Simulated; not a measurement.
**Which isomer of BCl3H2Si gives these data?**

These gas-phase data were calculated for one isomer of BCl3H2Si at PBE0-D4/def2-SVP (harmonic, unscaled wavenumbers; equilibrium rotational constants with average atomic masses):

| Property | Result |
| --- | --- |
| rotational constants | 2.195, 1.239, 0.8922 GHz |
| all wavenumbers above 1500 cm⁻¹ | 2650, 2256 |

Candidates:

(1) `ClB[SiH](Cl)Cl`, a singlet
(2) `B[Si](Cl)(Cl)Cl`, a singlet
(3) `Cl[SiH2]B(Cl)Cl`, a singlet

Assign the data to one candidate and say why.

Candidate (1). The band at 2650 cm⁻¹ lies where the B–H stretch is expected; (3) has no mode between 2350 and 2900 cm⁻¹. The band at 2256 cm⁻¹ lies where the Si–H stretch is expected; (2) has no mode between 2000 and 2380 cm⁻¹.

The same quantities for all candidates:

```tsv
	rotational constants (GHz)	wavenumbers above 1500 cm⁻¹	E above the lowest, PBE0-D4/def2-SVP (kcal/mol)
(1)	2.195, 1.239, 0.8922	2650, 2256	2.6
(2)	1.743, 1.71, 1.264	2723, 2608	5.0
(3)	2.83, 1.051, 0.7734	2240, 2234	0.0
```

Harmonic stretches to hydrogen usually lie a few per cent above observed fundamentals. Each candidate is one conformer. Programs: an electronic-structure code.

Cost: 6 timed runs behind this (inputs of 7 atoms) took 41 to 72 s of wall time each (median 61 s), on 2 threads of Arm Neoverse V1. Launch command: `dft run input.yaml --threads 2 --pin off --max-ram 5220MiB --events-out events.jsonl --progress --plain --runs-dir runs`. The hosts were shared, so the times are rough. The program was a development build.
